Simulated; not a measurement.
A geometry optimisation was started from the structure below. H2Li2, start arrangement: zigzag chain, atoms in the order Li-H-Li-H.

```xyz
4

Li    -0.4152     0.0000    -2.1676
H      0.4152     0.0000    -0.7225
Li    -0.4152     0.0000     0.7225
H      0.4152     0.0000     2.1676
```
Charge 0, spin multiplicity 1.

The numbers are results of CCSD(T)/def2-TZVP, restricted, no frozen orbitals, not measurements.

After 7 energy evaluations the energy has fallen by 0.50 eV and the atoms rearrange to a network that is a nearly linear chain Li–H–Li–H. Against the start: No longer counted as bonds: Li1–Li3 (2.89 → 3.31 Å). The end point (symmetry unresolved): not proven a minimum (small imaginary modes left: 32i cm⁻¹).

Final geometry:
Bonds (Å): Li1–H2 1.575, H2–Li3 1.739, Li3–H4 1.634; angles (°): Li1–H2–Li3 177.6, H2–Li3–H4 178.6.

Another start of this set ends 0.93 eV lower at this level (planar, 4 bonds (2 H with 2 neighbours, 2 Li with 2 neighbours); D2h). Bonds are judged by distance (1.2 times the sum of covalent radii, 1.32 for bridging hydrogen, 1.5 where pieces are held stiffly; atoms across a flat four-ring of two O, N, S or halogen bridges, and doubly bridged s-block atoms, are not joined).
